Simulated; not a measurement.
A set of 12 reactions (silylene extrusion), with CCSD(T)/CBS values in kJ/mol:

```tsv
reaction	ΔE
`C[SiH](O)[Si](O)(F)F` → `C[Si](O)(F)F` + `O[SiH]`	157.8
`CC[SiH2]Br` → `CCBr` + `[SiH2]`	374.9
`CC(=S)O[SiH2]O` → `CC(O)=S` + `O[SiH]`	261.3
`C[SiH](O)S` → `C[Si]O` + H₂S	257.5
`O[SiH2][SiH](F)S` → `O[SiH2]S` + `F[SiH]`	185.7
`[SiH3]SC[SiH2]Cl` → `CS[SiH3]` + `[SiH]Cl`	194.2
`C[SiH2][SiH2]Br` → `C[SiH2]Br` + `[SiH2]`	230.2
`C[SiH]([SiH3])[SbH2]` → `[SiH3][SbH2]` + `C[SiH]`	244.3
`O[SiH](O)S[SiH](O)F` → `O[SiH](O)S` + `O[Si]F`	220.4
`CC[SiH2][SeH]` → `CC[SeH]` + `[SiH2]`	337.4
`N[SiH](Cl)Cl` → HCl + `N[Si]Cl`	226.9
`F[SiH2][SiH](F)F` → `F[SiH2]F` + `F[SiH]`	176.3
```

Program: an electronic-structure code. Geometries: PBE0-D4/def2-TZVP. ΔE: electronic, gas phase. CBS: MP2 limit from def2 TZ/QZ plus the TZ coupled-cluster correction, frozen cores. This one scheme is used for every species. Functionals use def2-TZVPP. B3LYP here is the variant with VWN-RPA as its local correlation; programs differ in this. Elements past krypton have def2 core potentials. For Br, Sb, Se outer-core shells are correlated without core-valence functions, which leaves a few kJ/mol of doubt a bond. Scalar relativity is left out up to krypton. Each species was taken in one conformer, which may not be the lowest.

Problem. Give the mean, mean absolute and largest difference (level minus CCSD(T)/CBS, kJ/mol) for: PBE-D4, r2SCAN-D4, B3LYP-D4, ωB97X-V, ωB97M-V, B2PLYP, PBE, PBE0, B3LYP, HF/def2-TZVPP, CCSD(T)/def2-TZVPP, SCS-MP2/def2-QZVPP, HF/CBS(def2), CCSD/CBS(def2). (Best estimate.)

Solution. Computed: 
```tsv
level	mean	mean absolute	largest
PBE-D4	0.6	9.7	-20.0
r2SCAN-D4	17.7	17.7	23.4
B3LYP-D4	-6.3	6.3	-11.2
ωB97X-V	8.5	8.5	12.8
ωB97M-V	-8.5	8.5	-12.1
B2PLYP	-10.1	10.1	-15.5
PBE	-9.7	11.9	-31.3
PBE0	3.1	7.2	13.0
B3LYP	-22.9	22.9	-33.3
HF/def2-TZVPP	-17.0	17.2	-33.2
CCSD(T)/def2-TZVPP	-7.9	7.9	-11.9
SCS-MP2/def2-QZVPP	2.3	3.2	8.1
HF/CBS(def2)	-17.0	17.3	-33.7
CCSD/CBS(def2)	-3.1	3.2	-6.0
```

The largest T1 diagnostic in the set is 0.017, for `CC(O)=S` (customary mark 0.02).

CCSD(T)/CBS is a level of theory with its own doubt, and the functionals carry their triple-zeta basis error, so these figures describe this set and don't rank the functionals.

Wall-clock times of runs on species here (2 to 13 atoms): PBE-D4/def2-TZVPP single point (32 runs), 0.2 to 6.5 s each on 2 to 4 threads, plus one NVIDIA H100 GPU for 3 of the runs; B97M-V/def2-TZVPP single point (25 runs), 0.55 to 17 s each on 2 to 4 threads; CCSD(T)/def2-QZVPP single point (12 runs), 0.95 s to 6.5 min each on 2 to 4 threads, plus one NVIDIA H100 GPU for 3 of the runs; PBE0-D4/def2-TZVP vibrational analysis (25 runs), 0.9 s to 5.2 min each on 2 to 4 threads. They ran on various AMD EPYC, Arm Neoverse and Intel Xeon processors (where recorded). Some hosts and some GPUs were shared, and the program was a development build.
